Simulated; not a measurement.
# Molecular dynamics of BClH₃OSi, charge +1

Input file:

```yaml
crystal:
  periodic: [false, false, false]
  atoms:
    - { symbol: O, position_ang: [-0.1394, -1.560619, -0.295742] }
    - { symbol: B, position_ang: [-0.474814, -0.337001, -0.69675] }
    - { symbol: Si, position_ang: [0.341466, 1.127881, 0.57428] }
    - { symbol: Cl, position_ang: [1.58132, 0.516859, 2.170597] }
    - { symbol: H, position_ang: [-0.400149, -2.399085, -0.725497] }
    - { symbol: H, position_ang: [-1.129144, 0.031246, -1.610551] }
    - { symbol: H, position_ang: [0.22072, 2.620729, 0.583674] }
total_charge: 1
basis:
  gaussian: { orbitals: "6-31G" }
hamiltonian:
  xc: b3lyp
md:
  timestep: 0.5
  n_steps: 229
  ensemble: nve
  temperature: 400.0
  initial_velocities: maxwell_boltzmann
  seed: 747511
scf:
  lower_state_search: "off"
```

Launched with:

```bash
$ dft run input.yaml --threads 1 --pin off --max-ram 2048MiB --backend cpu --events-out ev --progress --plain --runs-dir out
```

It starts from a relaxed structure.

Output, in part (one step line in 4, the closing report, with atoms numbered from 0; the dipole of an ion depends on the origin):

```
md step     0: t =     0.00 fs  T =   400.0 K  F+E_penalty+E_count = -23163.59882395 eV  E_kin = 0.258520 eV  conserved = -23163.34030395 eV  (14 SCF iters)
md step     4: t =     2.00 fs  T =   329.2 K  F+E_penalty+E_count = -23163.55227295 eV  E_kin = 0.212758 eV  conserved = -23163.33951506 eV  (15 SCF iters)
md step     8: t =     4.00 fs  T =   286.1 K  F+E_penalty+E_count = -23163.52476879 eV  E_kin = 0.184888 eV  conserved = -23163.33988117 eV  (21 SCF iters)
md step    12: t =     6.00 fs  T =   199.9 K  F+E_penalty+E_count = -23163.46888336 eV  E_kin = 0.129196 eV  conserved = -23163.33968764 eV  (21 SCF iters)
md step    16: t =     8.00 fs  T =   135.4 K  F+E_penalty+E_count = -23163.42714148 eV  E_kin = 0.087503 eV  conserved = -23163.33963824 eV  (15 SCF iters)
md step    20: t =    10.00 fs  T =   116.9 K  F+E_penalty+E_count = -23163.41523883 eV  E_kin = 0.075539 eV  conserved = -23163.33969976 eV  (15 SCF iters)
md step    24: t =    12.00 fs  T =   116.7 K  F+E_penalty+E_count = -23163.41483354 eV  E_kin = 0.075425 eV  conserved = -23163.33940825 eV  (14 SCF iters)
md step    28: t =    14.00 fs  T =   193.9 K  F+E_penalty+E_count = -23163.46539396 eV  E_kin = 0.125335 eV  conserved = -23163.34005925 eV  (21 SCF iters)
md step    32: t =    16.00 fs  T =   218.1 K  F+E_penalty+E_count = -23163.48035943 eV  E_kin = 0.140969 eV  conserved = -23163.33939079 eV  (15 SCF iters)
md step    36: t =    18.00 fs  T =   286.9 K  F+E_penalty+E_count = -23163.52563169 eV  E_kin = 0.185412 eV  conserved = -23163.34022002 eV  (21 SCF iters)
md step    40: t =    20.00 fs  T =   251.5 K  F+E_penalty+E_count = -23163.50196014 eV  E_kin = 0.162543 eV  conserved = -23163.33941679 eV  (15 SCF iters)
md step    44: t =    22.00 fs  T =   286.4 K  F+E_penalty+E_count = -23163.52499874 eV  E_kin = 0.185087 eV  conserved = -23163.33991177 eV  (21 SCF iters)
md step    48: t =    24.00 fs  T =   275.9 K  F+E_penalty+E_count = -23163.51808614 eV  E_kin = 0.178288 eV  conserved = -23163.33979794 eV  (21 SCF iters)
md step    52: t =    26.00 fs  T =   241.8 K  F+E_penalty+E_count = -23163.49593608 eV  E_kin = 0.156250 eV  conserved = -23163.33968605 eV  (21 SCF iters)
md step    56: t =    28.00 fs  T =   223.1 K  F+E_penalty+E_count = -23163.48397777 eV  E_kin = 0.144191 eV  conserved = -23163.33978715 eV  (21 SCF iters)
md step    60: t =    30.00 fs  T =   190.5 K  F+E_penalty+E_count = -23163.46259354 eV  E_kin = 0.123094 eV  conserved = -23163.33949970 eV  (15 SCF iters)
md step    64: t =    32.00 fs  T =   211.0 K  F+E_penalty+E_count = -23163.47633945 eV  E_kin = 0.136369 eV  conserved = -23163.33997020 eV  (21 SCF iters)
md step    68: t =    34.00 fs  T =   193.9 K  F+E_penalty+E_count = -23163.46462208 eV  E_kin = 0.125305 eV  conserved = -23163.33931734 eV  (15 SCF iters)
md step    72: t =    36.00 fs  T =   253.9 K  F+E_penalty+E_count = -23163.50423430 eV  E_kin = 0.164090 eV  conserved = -23163.34014440 eV  (21 SCF iters)
md step    76: t =    38.00 fs  T =   228.5 K  F+E_penalty+E_count = -23163.48724997 eV  E_kin = 0.147681 eV  conserved = -23163.33956848 eV  (21 SCF iters)
md step    80: t =    40.00 fs  T =   240.8 K  F+E_penalty+E_count = -23163.49528044 eV  E_kin = 0.155627 eV  conserved = -23163.33965389 eV  (21 SCF iters)
md step    84: t =    42.00 fs  T =   267.7 K  F+E_penalty+E_count = -23163.51309544 eV  E_kin = 0.173042 eV  conserved = -23163.34005313 eV  (20 SCF iters)
md step    88: t =    44.00 fs  T =   230.0 K  F+E_penalty+E_count = -23163.48807755 eV  E_kin = 0.148631 eV  conserved = -23163.33944674 eV  (14 SCF iters)
md step    92: t =    46.00 fs  T =   232.7 K  F+E_penalty+E_count = -23163.49038130 eV  E_kin = 0.150387 eV  conserved = -23163.33999393 eV  (21 SCF iters)
md step    96: t =    48.00 fs  T =   179.6 K  F+E_penalty+E_count = -23163.45547026 eV  E_kin = 0.116051 eV  conserved = -23163.33941904 eV  (14 SCF iters)
md step   100: t =    50.00 fs  T =   190.2 K  F+E_penalty+E_count = -23163.46300981 eV  E_kin = 0.122950 eV  conserved = -23163.34006025 eV  (21 SCF iters)
md step   104: t =    52.00 fs  T =   145.7 K  F+E_penalty+E_count = -23163.43340434 eV  E_kin = 0.094139 eV  conserved = -23163.33926559 eV  (14 SCF iters)
md step   108: t =    54.00 fs  T =   184.9 K  F+E_penalty+E_count = -23163.45967806 eV  E_kin = 0.119500 eV  conserved = -23163.34017780 eV  (21 SCF iters)
md step   112: t =    56.00 fs  T =   150.2 K  F+E_penalty+E_count = -23163.43647691 eV  E_kin = 0.097086 eV  conserved = -23163.33939089 eV  (14 SCF iters)
md step   116: t =    58.00 fs  T =   196.4 K  F+E_penalty+E_count = -23163.46667640 eV  E_kin = 0.126965 eV  conserved = -23163.33971183 eV  (21 SCF iters)
md step   120: t =    60.00 fs  T =   254.2 K  F+E_penalty+E_count = -23163.50410971 eV  E_kin = 0.164283 eV  conserved = -23163.33982675 eV  (21 SCF iters)
md step   124: t =    62.00 fs  T =   279.4 K  F+E_penalty+E_count = -23163.52038129 eV  E_kin = 0.180594 eV  conserved = -23163.33978686 eV  (20 SCF iters)
md step   128: t =    64.00 fs  T =   276.7 K  F+E_penalty+E_count = -23163.51872514 eV  E_kin = 0.178831 eV  conserved = -23163.33989398 eV  (21 SCF iters)
md step   132: t =    66.00 fs  T =   228.3 K  F+E_penalty+E_count = -23163.48711491 eV  E_kin = 0.147563 eV  conserved = -23163.33955239 eV  (14 SCF iters)
md step   136: t =    68.00 fs  T =   220.5 K  F+E_penalty+E_count = -23163.48261344 eV  E_kin = 0.142510 eV  conserved = -23163.34010364 eV  (21 SCF iters)
md step   140: t =    70.00 fs  T =   140.6 K  F+E_penalty+E_count = -23163.43016676 eV  E_kin = 0.090899 eV  conserved = -23163.33926817 eV  (14 SCF iters)
md step   144: t =    72.00 fs  T =   166.5 K  F+E_penalty+E_count = -23163.44752294 eV  E_kin = 0.107589 eV  conserved = -23163.33993361 eV  (21 SCF iters)
md step   148: t =    74.00 fs  T =   179.3 K  F+E_penalty+E_count = -23163.45546121 eV  E_kin = 0.115910 eV  conserved = -23163.33955097 eV  (21 SCF iters)
md step   152: t =    76.00 fs  T =   239.3 K  F+E_penalty+E_count = -23163.49429647 eV  E_kin = 0.154671 eV  conserved = -23163.33962504 eV  (21 SCF iters)
md step   156: t =    78.00 fs  T =   316.8 K  F+E_penalty+E_count = -23163.54489580 eV  E_kin = 0.204773 eV  conserved = -23163.34012240 eV  (20 SCF iters)
md step   160: t =    80.00 fs  T =   301.2 K  F+E_penalty+E_count = -23163.53417793 eV  E_kin = 0.194678 eV  conserved = -23163.33950032 eV  (21 SCF iters)
md step   164: t =    82.00 fs  T =   301.1 K  F+E_penalty+E_count = -23163.53464764 eV  E_kin = 0.194619 eV  conserved = -23163.34002899 eV  (21 SCF iters)
md step   168: t =    84.00 fs  T =   236.0 K  F+E_penalty+E_count = -23163.49196216 eV  E_kin = 0.152510 eV  conserved = -23163.33945254 eV  (15 SCF iters)
md step   172: t =    86.00 fs  T =   233.8 K  F+E_penalty+E_count = -23163.49106406 eV  E_kin = 0.151090 eV  conserved = -23163.33997412 eV  (21 SCF iters)
md step   176: t =    88.00 fs  T =   186.1 K  F+E_penalty+E_count = -23163.45971531 eV  E_kin = 0.120297 eV  conserved = -23163.33941806 eV  (14 SCF iters)
md step   180: t =    90.00 fs  T =   205.6 K  F+E_penalty+E_count = -23163.47288737 eV  E_kin = 0.132847 eV  conserved = -23163.34003994 eV  (15 SCF iters)
md step   184: t =    92.00 fs  T =   175.8 K  F+E_penalty+E_count = -23163.45323731 eV  E_kin = 0.113625 eV  conserved = -23163.33961281 eV  (15 SCF iters)
md step   188: t =    94.00 fs  T =   168.0 K  F+E_penalty+E_count = -23163.44807584 eV  E_kin = 0.108547 eV  conserved = -23163.33952867 eV  (14 SCF iters)
md step   192: t =    96.00 fs  T =   207.8 K  F+E_penalty+E_count = -23163.47429588 eV  E_kin = 0.134289 eV  conserved = -23163.34000676 eV  (21 SCF iters)
md step   196: t =    98.00 fs  T =   202.0 K  F+E_penalty+E_count = -23163.47007086 eV  E_kin = 0.130583 eV  conserved = -23163.33948778 eV  (15 SCF iters)
md step   200: t =   100.00 fs  T =   236.9 K  F+E_penalty+E_count = -23163.49305810 eV  E_kin = 0.153085 eV  conserved = -23163.33997329 eV  (21 SCF iters)
md step   204: t =   102.00 fs  T =   223.8 K  F+E_penalty+E_count = -23163.48408416 eV  E_kin = 0.144628 eV  conserved = -23163.33945618 eV  (14 SCF iters)
md step   208: t =   104.00 fs  T =   276.5 K  F+E_penalty+E_count = -23163.51871396 eV  E_kin = 0.178698 eV  conserved = -23163.34001597 eV  (21 SCF iters)
md step   212: t =   106.00 fs  T =   263.8 K  F+E_penalty+E_count = -23163.51004653 eV  E_kin = 0.170503 eV  conserved = -23163.33954321 eV  (21 SCF iters)
md step   216: t =   108.00 fs  T =   282.0 K  F+E_penalty+E_count = -23163.52220034 eV  E_kin = 0.182260 eV  conserved = -23163.33994060 eV  (21 SCF iters)
md step   220: t =   110.00 fs  T =   258.0 K  F+E_penalty+E_count = -23163.50646539 eV  E_kin = 0.166720 eV  conserved = -23163.33974542 eV  (21 SCF iters)
md step   224: t =   112.00 fs  T =   223.0 K  F+E_penalty+E_count = -23163.48360103 eV  E_kin = 0.144126 eV  conserved = -23163.33947493 eV  (14 SCF iters)
md step   228: t =   114.00 fs  T =   241.0 K  F+E_penalty+E_count = -23163.49589237 eV  E_kin = 0.155773 eV  conserved = -23163.34011916 eV  (20 SCF iters)
md step   229: t =   114.50 fs  T =   228.5 K  F+E_penalty+E_count = -23163.48761654 eV  E_kin = 0.147659 eV  conserved = -23163.33995803 eV  (20 SCF iters)
Total energy: -23163.48784088 eV, -851.2424773763 hartree
Atom 0 at    -0.064585    -1.521256    -0.597233 Å, force     0.646710     0.461802    -0.057401 eV/Å
Atom 1 at    -0.774021    -0.431795    -0.331763 Å, force    -0.037652     0.168325    -0.019802 eV/Å
Atom 2 at     0.496447     1.058680     0.473298 Å, force    -0.329627    -0.177286     0.427679 eV/Å
Atom 3 at     1.521760     0.591152     2.268951 Å, force     0.012887    -0.073075    -0.048285 eV/Å
Atom 4 at    -0.409627    -2.220005    -1.160810 Å, force    -0.218188    -0.943188    -0.179478 eV/Å
Atom 5 at    -1.927327    -0.303937    -0.547883 Å, force    -0.057191     0.487281     0.126742 eV/Å
Atom 6 at     0.826236     2.483959     0.182006 Å, force    -0.016938     0.076141    -0.249455 eV/Å
Dipole moment:    -0.651626     0.137556    -0.939098 e Å
```

The run went to its last step. The conserved energy stayed within 0.16 meV per atom of its start (net change 0.049 meV per atom), so the integration is sound. Over the second half the temperature averaged 0.58 of the 400 K drawn at the start: a run that starts near a minimum puts about half its kinetic energy into the potential. A run of 0.11 ps of so small a system gives no equilibrium averages. Limits of this set-up: no polarisation functions.

The same pairs are bonded in the first frame and the last. Pairs count as bonded within 1.25 times the sum of covalent radii (0.12 Å more for H–H).

Last frame:

```xyz
7
Properties=species:S:1:pos:R:3
O -0.065 -1.521 -0.597
B -0.774 -0.432 -0.332
Si 0.496 1.059 0.473
Cl 1.522 0.591 2.269
H -0.410 -2.220 -1.161
H -1.927 -0.304 -0.548
H 0.826 2.484 0.182
```

Run time: 5.4 min on 1 thread of Arm Neoverse V2 (shared host), peak memory 0.092 GiB.
